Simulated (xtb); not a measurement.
C$_{3}$H$_{7}$Si, charge +1, singlet, geometry from GFN2-xTB (a state made from the parent by changing its charge). Base run: GFN0-xTB (xtb).

The xtb input:
```
$ xtb mol.xyz --gfn 0 --chrg 1 --json

# file mol.xyz
11

C      0.11008184    -1.24403197     0.51600597
C      1.21992691    -0.18829585     0.21906911
Si    -0.09074557     1.02551324    -0.42536765
C     -1.16186206    -0.46789349     0.05310847
H      0.06694008    -1.50207124     1.56988077
H      0.25692331    -2.15790036    -0.05177896
H      1.96256275    -0.52504064    -0.50385796
H      1.77426284     0.12497760     1.10343330
H     -0.20921425     2.36432469    -0.98068673
H     -1.88910843    -0.30506467     0.84817331
H     -1.70080852    -0.95508292    -0.75911796
```

The base run was repeated with changes; each row names its change, and settings that it needs were set with it.

```
change         ΔE vs base (kcal/mol)  HOMO-LUMO gap (eV)
-------------  ---------------------  ------------------
base                           0.000                3.22
etemp = 10000                 -17.49                3.22
acc = 0.1                      0.000                3.22
etemp = 10                     0.000                3.22
acc = 30                       0.000                3.22
etemp = 5000              (withheld)                3.22
```

### Question
Fill in the missing entries.

### Answer

- etemp = 5000, ΔE vs base (kcal/mol): -1.06
